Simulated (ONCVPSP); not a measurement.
**How hard is this chlorine ONCV potential?**

ONCVPSP 4.0.1 input, shortened (lines: element, Z, core and valence counts, functional; n l f; lmax; l rc ep ncon nbas qcut; lloc lpopt rc5 dvloc0; l nproj debl; icmod fcfact rcfact), PBEsol, fully relativistic:

```
  Cl 17.00    3    2  -116133      upf
    1    0    2.00
    2    0    2.00
    2    1    6.00
    3    0    1.00
    3    1    6.00
    2
    0    1.30    0.00    5    9    6.20
    1    1.30    0.00    4    8    7.00
    2    1.15    0.35    4    7    9.20
    4    5    1.05    2.00
    0    2    1.60
    1    2    2.70
    2    2    3.70
    1    0.20    0.00
```

Open shells are filled in proportion to 2j + 1.

Task: For each optimised wave give the share of its norm inside rc, the residual kinetic energy above qcut (Ha) and the cutoffs (Ha) for errors of 10, 1, 0.1 and 0.01 mHa per electron.

Result:

```json
{"wave": "3s", "norm inside rc": "0.390", "residual KE": "1.7e-04", "10 mHa": "11.9", "1 mHa": "16.1", "0.1 mHa": "20.9", "0.01 mHa": "75.4"}
{"wave": "s projector 2", "norm inside rc": "0.134", "residual KE": "9.4e-04", "10 mHa": "11.3", "1 mHa": "17.9", "0.1 mHa": "143.8", "0.01 mHa": "173.5"}
{"wave": "3p j=3/2", "norm inside rc": "0.272", "residual KE": "1.2e-05", "10 mHa": "5.3", "1 mHa": "13.5", "0.1 mHa": "20.1", "0.01 mHa": "25.4"}
{"wave": "p projector 2 j=3/2", "norm inside rc": "0.091", "residual KE": "5.9e-04", "10 mHa": "6.9", "1 mHa": "14.7", "0.1 mHa": "136.0", "0.01 mHa": "162.8"}
{"wave": "3p j=1/2", "norm inside rc": "0.276", "residual KE": "1.3e-05", "10 mHa": "5.4", "1 mHa": "13.6", "0.1 mHa": "20.3", "0.01 mHa": "25.9"}
{"wave": "p projector 2 j=1/2", "norm inside rc": "0.091", "residual KE": "5.3e-04", "10 mHa": "6.9", "1 mHa": "14.2", "0.1 mHa": "133.8", "0.01 mHa": "162.1"}
{"wave": "d projector 1 j=5/2", "norm inside rc": "0.129", "residual KE": "2.5e-04", "10 mHa": "24.4", "1 mHa": "35.8", "0.1 mHa": "64.3", "0.01 mHa": "124.7"}
{"wave": "d projector 2 j=5/2", "norm inside rc": "0.114", "residual KE": "2.9e-03", "10 mHa": "36.0", "1 mHa": "47.9", "0.1 mHa": "115.3", "0.01 mHa": "154.5"}
{"wave": "d projector 1 j=3/2", "norm inside rc": "0.129", "residual KE": "2.5e-04", "10 mHa": "24.5", "1 mHa": "35.9", "0.1 mHa": "64.6", "0.01 mHa": "124.8"}
{"wave": "d projector 2 j=3/2", "norm inside rc": "0.114", "residual KE": "2.9e-03", "10 mHa": "36.0", "1 mHa": "47.9", "0.1 mHa": "115.7", "0.01 mHa": "154.6"}
```

The occupied waves need 16 Ha and 21 Ha for 1 and 0.1 mHa. The cutoffs count occupied waves only; projector 2 of the d channel, the hardest unoccupied one, needs 48 Ha at the loose tolerance.

Timing: the ONCVPSP run behind this needed 8.7 s (wall time) on one thread (processor not recorded).
